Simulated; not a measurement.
Relaxation path of FH5O2Si2 (drawn as O[SiH2]O[SiH2]F). Level of theory: PBE0/def2-TZVP, restricted.

```xyz
10

Si    -1.4728     0.5199     0.1308
O     -0.4613    -0.2413    -1.0369
Si     0.9191    -0.8242    -0.1869
O      1.9183     0.4898     0.2870
F     -0.7524     1.9423     0.6836
H     -2.7573     0.8560    -0.5006
H     -1.7431    -0.3816     1.2632
H      0.5244    -1.6059     0.9969
H      1.6855    -1.7083    -1.0774
H      2.1397     0.9533    -0.5596
```
Charge 0, spin multiplicity 1.

Energy above the end point at the optimiser's evaluations (trial steps that it rejected included):

```
evaluation | kcal/mol
        1 | ############################## 19.35
        3 | #### 2.74
        5 | # 0.45
        7 |  0.17
        9 |  0.12
       11 |  0.10
       13 |  0.09
       15 |  0.06
       17 |  0.04
       19 |  0.02
       20 |  0.02
       22 |  0.01
       24 |  0.01
       26 |  0.01
       28 |  0.00
       30 |  0.00
       32 |  0.00
       34 |  0.00
       36 |  0.00
       38 |  0.00
```

Distances along the way (Å):

| evaluation | Si1–O2 | Si1–F5 | O2–Si3 |
|---|---|---|---|
| 1 | 1.72 | 1.69 | 1.72 |
| 8 | 1.62 | 1.59 | 1.64 |
| 15 | 1.62 | 1.60 | 1.64 |
| 23 | 1.62 | 1.60 | 1.64 |
| 30 | 1.62 | 1.60 | 1.64 |
| 38 | 1.62 | 1.60 | 1.64 |

Outcome: the intended bonds are there; minimum (C1).
